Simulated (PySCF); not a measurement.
C₄H₉FSi, SMILES C[C@H]1C[C@@]1(F)[SiH3]. Heavy atoms are numbered as in [CH3:1][C@H:2]1[CH2:3][C@@:4]1([F:5])[SiH3:6]. Hydrogens are named by the atom that carries them.

Geometry: PBE-D3(BJ)/def2-SVP. The structure was generated by enumeration; whether it is a known compound was not checked.

Level of theory: PySCF with PBE0/def2-TZVP.

Atomic charges (e), one atom of each kind:

```csv
atom,meta-Löwdin,IAO
C1 (CH3),-0.34,-0.42
C2 (CH),-0.10,-0.13
C3 (CH2),-0.26,-0.31
C4,0.07,0.02
F5,-0.32,-0.32
Si6 (SiH3),0.46,0.60
H on C1,0.12,0.15
H on C2,0.13,0.16
H on C3,0.12,0.15
H on Si6,-0.08,-0.11
```

Computed Mayer and Wiberg (Löwdin basis) orders of the bonds:
```csv
bond,Mayer,Wiberg
C1–C2,0.98,1.27
C2–C3,0.99,1.22
C2–C4,0.93,1.17
C3–C4,0.93,1.21
C4–F5,0.98,1.57
C4–Si6,1.00,1.07
```
